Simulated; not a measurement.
`C[O][Al]([NH2])[SiH3]` → `C[O][Al][NH2]`• + `[SiH3]`•  (homolysis of the Al–Si bond)

Gas-phase electronic energies from the program, PBE0-D4/def2-TZVP geometries. CBS: MP2 limit from def2 TZ/QZ plus the TZ coupled-cluster correction, frozen cores. This one scheme is used for every species. Functionals use def2-TZVPP. No spin–orbit coupling; open shells (•) take unrestricted orbitals. Each species was taken in one conformer, which may not be the lowest.

| species | PBE0 energy (Eh) |
| --- | --- |
| `C[O][Al]([NH2])[SiH3]` | -704.55101 |
| `C[O][Al][NH2]`• | -413.32937 |
| `[SiH3]`• | -291.10927 |

(1) Work out ΔE.

Largest T1 diagnostic among the species: 0.015.

Results:

(1) ΔE = (-413.32937) + (-291.10927) − (-704.55101) = 0.11237 Eh = +3.06 eV. CCSD(T)/CBS gives +3.27 eV.

The D4 term adds +0.10 eV with B3LYP and +0.06 eV with PBE0; it sums over pairs of atoms, weighted by their polarisabilities, and B3LYP, whose exchange is more repulsive, gets the larger term. From PBE to PBE0 (25 % exact exchange), in def2-TZVPP and without D4, ΔE moves by +0.04 eV. In def2-TZVPP, CCSD(T) changes the Hartree–Fock value by +0.91 eV (the triples alone add +0.06 eV) and MP2 changes it by +0.84 eV; breaking electron pairs costs correlation energy, which Hartree–Fock lacks.

B3LYP here is the variant with VWN-RPA as its local correlation; programs differ in this.

Wall-clock times of runs on species here (4 to 13 atoms): PBE0-D4/def2-TZVPP single point (3 runs), 0.6 to 4.1 s each; CCSD(T)/def2-TZVPP single point (3 runs), 2.5 s to 4.2 min each. They ran on 2 to 4 threads of various AMD EPYC and Arm Neoverse processors. The hosts were shared, so the times are rough. The program was a development build.
